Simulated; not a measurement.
Values are calculated unless marked as measured or tabulated.
Cf, configuration [Rn] 5f10 7s2. Code: a radial shooting solver on a logarithmic mesh with Libxc functionals. Model: scalar-relativistic Kohn-Sham, PBE, spin-unpolarised, spherical densities, finite nucleus; Fermi nuclear charge, rms radius 5.84 fm (estimated from 0.836 A^(1/3) + 0.57 fm).

Normalised radial functions P(r) = r R(r), r in bohr:

| r | 6p | 7s |
|---|---|---|
| 0.001981 | 0.0080 | 0.0332 |
| 0.003279 | 0.0174 | 0.0392 |
| 0.005471 | 0.0371 | 0.0394 |
| 0.009057 | 0.0730 | 0.0260 |
| 0.01511 | 0.1277 | -0.0083 |
| 0.02502 | 0.1699 | -0.0506 |
| 0.04141 | 0.1098 | -0.0489 |
| 0.0691 | -0.1194 | 0.0402 |
| 0.1144 | -0.2105 | 0.0705 |
| 0.1893 | 0.1958 | -0.0899 |
| 0.3159 | 0.1575 | -0.0070 |
| 0.523 | -0.4728 | 0.1501 |
| 0.8727 | 0.2324 | -0.2029 |
| 1.445 | 0.9156 | -0.0828 |
| 2.391 | 0.4831 | 0.4459 |
| 3.99 | 0.0765 | 0.5285 |
| 6.605 | 0.0027 | 0.2173 |
| 10.93 | 0.0000 | 0.0273 |
| 18.24 | 0.0000 | 0.0006 |

6p: eigenvalue -24.165 eV, 4 radial nodes at r = 0.0546, 0.155, 0.353, 0.788 bohr, <r> = 1.66 bohr, 90 % of the charge inside 2.42 bohr. 7s: eigenvalue -3.964 eV, 6 radial nodes at r = 0.0137, 0.0570, 0.147, 0.320, 0.671, 1.56 bohr, <r> = 3.95 bohr, 90 % of the charge inside 5.87 bohr.

Time and hardware: the run behind this took 0.3 s of wall time on one thread (processor not recorded).
